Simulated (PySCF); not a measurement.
One of the candidates below gave these computed data.

All candidates are C5H15NSi2.

- 13C NMR: chemical shifts (computed TMS as zero) by class: 58.5 (1 C), 39.5 (1 C), 31.6 (2 C), 16.6 (1 C) ppm [GIAO PBE0/pcSseg-1]
- Dipole: 1.27 D [CAM-B3LYP/def2-SVPD]
- Rotational structure: rotational constants A, B, C: 3.238, 0.689, 0.613 GHz [PBE0-D3(BJ)/def2-SVP]
- NMR, other nuclei: isotropic shieldings of nuclei other than C and H, by class: 237 (1 N), 403 (1 Si), 460 (1 Si) ppm [GIAO PBE0/pcSseg-1]
- XPS: Si2p3/2 106.3, Si2p3/2 106.3, C1s 290.2 (×2), C1s 290.5, C1s 291.1, C1s 291.4, N1s 404.0, Si1s 1846.0, Si1s 1846.2 eV [ΔSCF SCAN, pcX-2 on the ionised atom, pcseg-1 elsewhere, spin-free X2C, 2p3/2 from a spin–orbit splitting computed afterwards within the 2p shell]
- Polarisability: 124.0 au [CAM-B3LYP/def2-SVPD]
- Valence photoelectron: vertical ionisation energy: 8.06 eV [ΔSCF CAM-B3LYP/def2-SVPD]

Gas-phase values; electronic properties from PySCF, density fitting. Levels stand in brackets. The structure is a single PBE0-D3(BJ)/def2-SVP conformer in the gas phase; no vibrational or solvent corrections. NMR values are class means; diastereotopic atoms form classes of their own.

Task: Which candidate is it?
A. `CN([SiH2][SiH3])C1CCC1`
B. `CCC[Si@H]1CC[SiH2]N1`
C. `CC/C=C\[SiH2]N[SiH2]C`
D. `CC(C)[Si@@H]1CC[SiH2]N1`
E. `CN(C)[Si@H]1CCC[SiH2]1`

Result: A. It is `CN([SiH2][SiH3])C1CCC1`. Numbering: `[CH3:1][N:2]([SiH2:3][SiH3:4])[CH:5]1[CH2:6][CH2:7][CH2:8]1`. Its formula, C5H15NSi2, gives 1 degree of unsaturation: 1 ring and 0 π bonds in the structure found. 5 carbons fall into 4 classes; from least to most shielded: ring sp3 carbon bound to nitrogen [C5] (58.5 ppm), N-methyl carbon [C1] (39.5 ppm), four-membered-ring carbon [C6/C8] (31.6 ppm, 2 C), four-membered-ring carbon [C7] (16.6 ppm). The other shieldings belong to: 237 ppm, silicon-bound nitrogen [N2]; 403 ppm, SiH2 silicon [Si3]; 460 ppm, SiH3 silicon [Si4]. The core levels belong to: Si2p3/2 106.3 eV, SiH3 silicon [Si4]; Si2p3/2 106.3 eV, SiH2 silicon [Si3]; C1s 290.2 eV, four-membered-ring carbon [C6/C8]; C1s 290.5 eV, four-membered-ring carbon [C7]; C1s 291.1 eV, sp3 carbon bound to nitrogen [C5]; C1s 291.4 eV, N-methyl carbon [C1]; N1s 404.0 eV, silicon-bound nitrogen [N2]; Si1s 1846.0 eV, SiH3 silicon [Si4]; Si1s 1846.2 eV, SiH2 silicon [Si3]. One atom of each topological class was ionised and stands for its class. The first electron is taken from the HOMO, whose largest Löwdin shares are 0.50 on the silicon-bound nitrogen, 0.08 on the N-methyl carbon, 0.08 on the SiH2 silicon and 0.07 on a four-membered-ring carbon. The optimised geometry has point group C1 and is an asymmetric top.

The others, at the same levels:
- `CN(C)[Si@H]1CCC[SiH2]1` fails: its computed 13C shifts are 41.7 (2 C), 25.2 (1 C), 18.0 (1 C), 11.2 (1 C) ppm, core binding energies are Si2p3/2 105.8, Si2p3/2 105.9, C1s 289.7, C1s 289.8, C1s 290.5, C1s 291.3 (×2), N1s 404.0, Si1s 1845.5, Si1s 1845.7 eV and rotational constant A is 2.279 GHz (against 3.238 GHz).
- `CC(C)[Si@@H]1CC[SiH2]N1` fails: it has 5 carbon classes against 4; its computed 13C shifts are 16.9 (1 C), 16.7 (1 C), 16.2 (1 C), 6.2 (1 C), 2.8 (1 C) ppm, core binding energies are Si2p3/2 106.1, Si2p3/2 106.4, C1s 289.8, C1s 289.9, C1s 290.0, C1s 290.3, C1s 290.4, N1s 403.7, Si1s 1845.9, Si1s 1846.3 eV and vertical ionisation energy is 8.94 eV (against 8.06 eV).
- `CCC[Si@H]1CC[SiH2]N1` fails: it has 5 carbon classes against 4; its computed 13C shifts are 21.9 (1 C), 20.4 (1 C), 18.6 (1 C), 8.3 (1 C), 6.3 (1 C) ppm, core binding energies are Si2p3/2 106.1, Si2p3/2 106.4, C1s 289.7, C1s 289.9, C1s 290.0, C1s 290.4, C1s 290.5, N1s 403.7, Si1s 1846.0, Si1s 1846.3 eV and vertical ionisation energy is 8.98 eV (against 8.06 eV).
- `CC/C=C\[SiH2]N[SiH2]C` fails: it has 5 carbon classes against 4; its computed 13C shifts are 163.3 (1 C), 133.0 (1 C), 29.8 (1 C), 15.6 (1 C), 1.8 (1 C) ppm, core binding energies are Si2p3/2 106.5, Si2p3/2 106.5, C1s 289.5, C1s 290.0, C1s 290.3, C1s 290.6, C1s 290.6, N1s 403.8, Si1s 1846.3, Si1s 1846.4 eV and vertical ionisation energy is 9.00 eV (against 8.06 eV).

Each candidate is one conformer, not necessarily the lowest. The conformers computed, where there is a choice (atom-mapped SMILES and torsion angles):
- `[CH3:1][N:2]([SiH2:3][SiH3:4])[CH:5]1[CH2:6][CH2:7][CH2:8]1`: C1–N2–Si3–Si4 -19°, C1–N2–C5–C6 -72°
- `[CH3:1][CH2:2]/[CH:3]=[CH:4]\[SiH2:5][NH:6][SiH2:7][CH3:8]`: C1–C2–C3–C4 -122°, C3–C4–Si5–N6 145°, C4–Si5–N6–Si7 117°, Si5–N6–Si7–C8 -110°

The conformers of `CN(C)[Si@H]1CCC[SiH2]1`, `CC(C)[Si@@H]1CC[SiH2]N1` and `CCC[Si@H]1CC[SiH2]N1` aren't listed.

Cost: 16 timed runs behind this (inputs of 23 atoms) needed 22 s to 11 min of wall time each (median 3 min), on one thread of various AMD EPYC, Arm Neoverse and Intel Xeon processors. Of these: PBE0/pcSseg-1 NMR shielding (5 runs), 22 s to 1.8 min each; PBE0-D3(BJ)/def2-SVP geometry optimisation (2 runs), 2.2 to 5.5 min each; TDDFT CAM-B3LYP/def2-SVPD (4 runs), 3.1 to 11 min each. This isn't a like-for-like benchmark. The hosts were shared with other jobs, which can slow a run.
